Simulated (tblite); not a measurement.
C6H15BNP.
SMILES with atom numbers: `[CH3:1][CH2:2][CH2:3][P+:4]([CH3:5])([CH3:6])[BH2-:7][C:8]#[N:9]` (hydrogens: H10, H11, H12 on C1; H13, H14 on C2; H15, H16 on C3; H17, H18, H19 on C5; H20, H21, H22 on C6; H23, H24 on B7)
Bond orders are those of one Lewis drawing.

Computed with GFN2-xTB (tblite), gas phase: L-BFGS steps from a force-field or distance-geometry start until the largest atomic force falls under 0.01 eV/Å.

Step 164: E = -738.6526 eV
```
atom  x, y, z in Å  |  force x, y, z in eV/Å
C1      3.3200    0.0553    0.1383   -0.006  -0.037   0.012
C2      1.9209   -0.1882   -0.4105   -0.008   0.030  -0.002
C3      0.8531    0.0858    0.6433   -0.029  -0.013  -0.023
P4     -0.8380   -0.0276   -0.0786    0.000   0.002   0.007
C5     -1.1923   -1.8250   -0.1011   -0.007  -0.012   0.005
C6     -1.8732    0.5766    1.3045   -0.005   0.027  -0.001
B7     -1.0932    0.8796   -1.7690   -0.019   0.004   0.056
C8     -2.5913    1.2661   -1.7094    0.016  -0.003  -0.025
N9     -3.6985    1.5641   -1.6265   -0.034  -0.030   0.003
H10     3.4475    1.1032    0.4018    0.027  -0.029  -0.005
H11     4.0692   -0.2152   -0.6008    0.023   0.047  -0.004
H12     3.4859   -0.5471    1.0283    0.036  -0.010   0.036
H13     1.7462    0.4697   -1.2652   -0.007  -0.050  -0.007
H14     1.8372   -1.2197   -0.7580    0.005  -0.017  -0.009
H15     0.9626    1.1059    1.0198    0.023   0.043   0.009
H16     0.9418   -0.5998    1.4911    0.028  -0.011  -0.019
H17    -0.5415   -2.3145   -0.8231    0.025   0.019   0.003
H18    -1.0434   -2.2637    0.8844   -0.022  -0.019  -0.001
H19    -2.2222   -1.9738   -0.4209   -0.026   0.022   0.024
H20    -1.6926    0.0171    2.2211    0.005  -0.029  -0.021
H21    -2.9196    0.4981    1.0180   -0.039  -0.027  -0.007
H22    -1.6502    1.6285    1.4732    0.007   0.030  -0.005
H23    -0.3909    1.8428   -1.7483   -0.012   0.043  -0.029
H24    -0.8495    0.1014   -2.6378    0.019   0.017   0.004
```

Step 165: E = -738.6534 eV
```
atom  x, y, z in Å  |  force x, y, z in eV/Å
C1      3.3203    0.0601    0.1386   -0.019  -0.031   0.021
C2      1.9226   -0.1881   -0.4123    0.000   0.012   0.016
C3      0.8529    0.0790    0.6422    0.001  -0.010  -0.016
P4     -0.8388   -0.0277   -0.0791    0.016  -0.002   0.018
C5     -1.1989   -1.8237   -0.0986   -0.003  -0.015  -0.004
C6     -1.8699    0.5806    1.3057   -0.026   0.036  -0.001
B7     -1.0909    0.8792   -1.7700   -0.065   0.010   0.070
C8     -2.5924    1.2593   -1.7118    0.045  -0.016  -0.039
N9     -3.7020    1.5495   -1.6332   -0.029  -0.029   0.008
H10     3.4419    1.1070    0.4101    0.022  -0.039  -0.005
H11     4.0718   -0.1997   -0.6014    0.030   0.039  -0.020
H12     3.4891   -0.5490    1.0234    0.039  -0.006   0.044
H13     1.7471    0.4699   -1.2652   -0.019  -0.020  -0.028
H14     1.8448   -1.2189   -0.7642   -0.001  -0.017   0.003
H15     0.9654    1.0965    1.0261    0.014   0.035   0.001
H16     0.9425   -0.6117    1.4862    0.022  -0.007  -0.030
H17    -0.5504   -2.3167   -0.8202    0.032   0.019   0.008
H18    -1.0526   -2.2614    0.8879   -0.024  -0.017  -0.012
H19    -2.2285   -1.9680   -0.4203   -0.041   0.016   0.028
H20    -1.6962    0.0146    2.2205    0.006  -0.010  -0.039
H21    -2.9179    0.5116    1.0174    0.003  -0.011   0.004
H22    -1.6345    1.6303    1.4774   -0.016  -0.004  -0.002
H23    -0.3933    1.8453   -1.7460   -0.007   0.045  -0.032
H24    -0.8439    0.1017   -2.6385    0.020   0.020   0.005
```

Step 166: E = -738.6548 eV
```
atom  x, y, z in Å  |  force x, y, z in eV/Å
C1      3.3211    0.0645    0.1418   -0.021  -0.033  -0.006
C2      1.9259   -0.1932   -0.4128    0.025   0.010  -0.007
C3      0.8533    0.0724    0.6387    0.033  -0.002  -0.007
P4     -0.8397   -0.0266   -0.0804    0.032  -0.010   0.024
C5     -1.2063   -1.8211   -0.0977   -0.006  -0.004  -0.014
C6     -1.8672    0.5844    1.3060   -0.016   0.000  -0.013
B7     -1.0912    0.8806   -1.7707   -0.090   0.020   0.062
C8     -2.5957    1.2541   -1.7114    0.176  -0.058  -0.053
N9     -3.7066    1.5355   -1.6322   -0.138   0.004   0.017
H10     3.4337    1.1102    0.4183    0.012  -0.008   0.015
H11     4.0775   -0.1804   -0.5980    0.023   0.017  -0.030
H12     3.4948   -0.5484    1.0222    0.039  -0.012   0.060
H13     1.7499    0.4603   -1.2688   -0.022  -0.006  -0.028
H14     1.8575   -1.2248   -0.7635   -0.014  -0.025   0.012
H15     0.9724    1.0880    1.0259   -0.006   0.041   0.001
H16     0.9433   -0.6201    1.4806    0.009  -0.019  -0.015
H17    -0.5602   -2.3163   -0.8199    0.039   0.010   0.011
H18    -1.0616   -2.2578    0.8896   -0.027  -0.019  -0.023
H19    -2.2361   -1.9600   -0.4206   -0.046   0.008   0.035
H20    -1.6989    0.0130    2.2187    0.016   0.001  -0.040
H21    -2.9152    0.5194    1.0165    0.005   0.012   0.004
H22    -1.6223    1.6311    1.4794   -0.035   0.009   0.009
H23    -0.3986    1.8504   -1.7468   -0.006   0.037  -0.028
H24    -0.8416    0.1045   -2.6404    0.018   0.027   0.014
```

Task: Estimate the geometry and energy of step 167. (The exact step hangs on the optimiser's Hessian estimate; all steps are aligned on step 166, rigid shifts and turns removed.)

Result: E = -738.6562 eV, largest force 0.140 eV/Å
```
atom  x, y, z in Å  |  force x, y, z in eV/Å
C1      3.3205    0.0712    0.1409    0.004  -0.001  -0.037
C2      1.9275   -0.1899   -0.4206    0.037  -0.008   0.010
C3      0.8541    0.0592    0.6365    0.094   0.001   0.008
P4     -0.8411   -0.0262   -0.0770    0.037  -0.018   0.024
C5     -1.2236   -1.8176   -0.0903   -0.010   0.007  -0.025
C6     -1.8612    0.5935    1.3115   -0.027  -0.020  -0.026
B7     -1.0835    0.8803   -1.7673   -0.111   0.046   0.016
C8     -2.5950    1.2347   -1.7243   -0.045  -0.022  -0.036
N9     -3.7146    1.4928   -1.6571    0.131  -0.050   0.002
H10     3.4247    1.1132    0.4370   -0.011  -0.023   0.023
H11     4.0820   -0.1463   -0.6038   -0.007  -0.008  -0.008
H12     3.5010   -0.5571    1.0100    0.032   0.002   0.027
H13     1.7461    0.4689   -1.2722   -0.007  -0.007   0.007
H14     1.8708   -1.2194   -0.7824   -0.036   0.000   0.031
H15     0.9795    1.0697    1.0389   -0.025  -0.003  -0.013
H16     0.9479   -0.6471    1.4681    0.001   0.009  -0.041
H17    -0.5790   -2.3193   -0.8095    0.033   0.005   0.018
H18    -1.0863   -2.2524    0.8994   -0.030  -0.015  -0.041
H19    -2.2541   -1.9462   -0.4172   -0.031   0.000   0.042
H20    -1.7072    0.0082    2.2183    0.019   0.021  -0.046
H21    -2.9103    0.5478    1.0175    0.040   0.034   0.015
H22    -1.5932    1.6333    1.4943   -0.061  -0.003   0.015
H23    -0.4012    1.8594   -1.7377   -0.030   0.006  -0.018
H24    -0.8156    0.1088   -2.6386    0.004   0.047   0.053
```

The energy changes by -0.0014 eV. The first-order estimate −F·Δx gives -0.0028 eV and the mean of the old and new forces, exact on a quadratic surface, -0.0013 eV. The step makes an angle of 85° with the force vector and moves no atom by more than 0.050 Å.
